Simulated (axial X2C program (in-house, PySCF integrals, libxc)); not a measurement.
# What spin–orbit coupling does to CnC⁺

Calculated with an in-house all-electron X2C program for linear molecules (integrals from PySCF). Spin-free means the one-electron spin-free X2C Hamiltonian; two-component (2c) means X2C with spin–orbit coupling and atomic mean-field two-electron Coulomb and Gaunt terms, so the difference of the two also holds small scalar two-electron terms. Basis: Cn dyall-cv3z [14s16p12d8f4g], C dyall-v3z [7s6p2d1f] (cores contracted in-house); Gaussian nuclei, density fitting, unrestricted open shells. Masses: Cn 285 u (mass number), C 12.000 u.

Spin-free state: M_S = 1/2, Λ = 1 (beyond evenly filled blocks: π+α); fragments Cn + C+.

```tsv
level	Re (Å)	ωe (cm⁻¹)	De (eV)	μ (D)
PBE0	1.984	596.9	3.167	1.40
B3LYP	2.007	563.7	2.950	1.58
```

Dipoles are positive if C is the positive end and refer to the centre of mass.

(1) Within this multiplet, which Ω should lie lowest by the rule for regular and inverted multiplets?

Two-component determinant lowest at the distance of the search:

Ω = 1/2 (⟨Sz⟩ = -0.39, ⟨Lz⟩ = 0.89 at PBE0); fragments Cn + C+.

```json
{"level": "PBE0", "Re (Å)": "1.877", "ωe (cm⁻¹)": "694.9", "De (eV)": "3.793", "μ (D)": "1.19"}
{"level": "B3LYP", "Re (Å)": "1.896", "ωe (cm⁻¹)": "659.6", "De (eV)": "3.554", "μ (D)": "1.30"}
```

(2) From the two tables, how do the constants change at the PBE0 level (2c against spin-free)?

The state is one determinant whose occupation by symmetry is held fixed; it was picked as the lowest of a PBE0 search that is not exhaustive. De is counted from the lowest determinant-based energies of the atoms at the same level, without counterpoise correction. Density functionals use the spin component along the axis (collinear). A 2c atom that is not at its ground J level misses part of its spin–orbit lowering, and De is too large by that part (0.04 eV or less for light atoms). This holds for PBE0, B3LYP. The functionals have no current-density term, which raises determinants with orbital currents, atoms included.

Answers

(1) The open π shell holds one electron, so the multiplet is regular: Ω = Λ − 1/2 = 1/2. The PBE0 2c search agrees.

(2) At the PBE0 level Re goes down by 0.107 Å and ωe increases by 98.0 cm⁻¹; De is not compared, since the atomic limits differ or miss part of their spin–orbit lowering.

Time and hardware: 4 timed runs behind this (inputs of 2 atoms) needed 12 to 21 s of wall time each, on one thread of Arm Neoverse V1. The hosts were shared with other jobs, which can slow a run.
